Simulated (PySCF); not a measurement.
## Computed vibrations of ThO2(H2O)5

ThO2(H2O)5 (singlet). PySCF 2.14.0, RKS BP86, Th Stuttgart RSC 1997 with ECP60, O def2-SVP, H def2-SVP; non-relativistic Hamiltonian with scalar-relativistic core potentials where named; density fitting; no spin-orbit coupling. Central differences of gradients.

```xyz
18

Th    0.0000    0.0000    0.0000
O     0.0000    0.0000    1.9955
O     0.0000    0.0000   -1.9955
O     2.6797    0.0000    0.0000
H     3.2526    0.0000    0.7873
H     3.2526    0.0000   -0.7873
O     0.8280    2.5485    0.0000
H     1.0051    3.0934    0.7873
H     1.0051    3.0934   -0.7873
O    -2.1679    1.5750    0.0000
H    -2.6314    1.9118    0.7873
H    -2.6314    1.9118   -0.7873
O    -2.1679   -1.5751    0.0000
H    -2.6314   -1.9118    0.7873
H    -2.6314   -1.9118   -0.7873
O     0.8281   -2.5485    0.0000
H     1.0051   -3.0934    0.7873
H     1.0051   -3.0934   -0.7873
```

Run from Python with OMP_NUM_THREADS=4. Where DIIS fails, smearing, a level shift and second-order steps follow.
It took 4 min on 4 threads of Arm Neoverse V1, with other jobs on the host.

Task: What are the harmonic wavenumbers and infrared intensities?

Result: Modes are labelled in D5h; negative numbers are unstable modes, those under 60 cm⁻¹ near the noise; a finer grid moves soft modes by up to 10 cm⁻¹.
| cm⁻¹ | km/mol | symmetry |
| --- | --- | --- |
| -367 | – | a2' |
| -305 | – | e1' |
| -305 | – | e1' |
| -215 | – | e2' |
| -215 | – | e2' |
| -112 | – | e1'' |
| -112 | – | e1'' |
| -70 | – | e2'' |
| -70 | – | e2'' |
| -34 | – | a2'' |
| 52 | 127.6 | e1' |
| 52 | 127.6 | e1' |
| 90 | 5.5 | e1' |
| 90 | 5.5 | e1' |
| 127 | 0.0 | e2' |
| 127 | 0.0 | e2' |
| 200 | 0.0 | e2' |
| 200 | 0.0 | e2' |
| 214 | 0.0 | a1'' |
| 227 | 0.0 | a1' |
| 229 | 0.0 | e1'' |
| 229 | 0.0 | e1'' |
| 230 | 48.3 | e1' |
| 230 | 48.3 | e1' |
| 248 | 0.0 | e2'' |
| 248 | 0.0 | e2'' |
| 325 | 65.3 | a2'' |
| 337 | 0.0 | e1'' |
| 337 | 0.0 | e1'' |
| 342 | 0.0 | e2'' |
| 342 | 0.0 | e2'' |
| 662 | 627.9 | a2'' |
| 665 | 0.0 | a1' |
| 1508 | 0.0 | e2' |
| 1508 | 0.0 | e2' |
| 1509 | 205.8 | e1' |
| 1509 | 205.8 | e1' |
| 1516 | 0.0 | a1' |
| 3707 | 0.0 | e2' |
| 3707 | 0.0 | e2' |
| 3708 | 73.5 | e1' |
| 3708 | 73.5 | e1' |
| 3710 | 0.0 | a1' |
| 3825 | 0.0 | e2'' |
| 3825 | 0.0 | e2'' |
| 3826 | 465.4 | a2'' |
| 3826 | 0.0 | e1'' |
| 3826 | 0.0 | e1'' |

Task: Is this a minimum?

Result: No: 10 unstable; the lowest moves the atoms so:
```
Th   0.00  0.00  0.00
O    0.00  0.00  0.00
O    0.00  0.00  0.00
O    0.00 -0.05  0.00
H    0.00  0.31  0.00
H    0.00  0.31  0.00
O    0.05 -0.01  0.00
H   -0.30  0.10  0.00
H   -0.30  0.10  0.00
O    0.03  0.04  0.00
H   -0.18 -0.25  0.00
H   -0.18 -0.25  0.00
O   -0.03  0.04  0.00
H    0.18 -0.25  0.00
H    0.18 -0.25  0.00
O   -0.05 -0.01  0.00
H    0.30  0.10  0.00
H    0.30  0.10  0.00
```
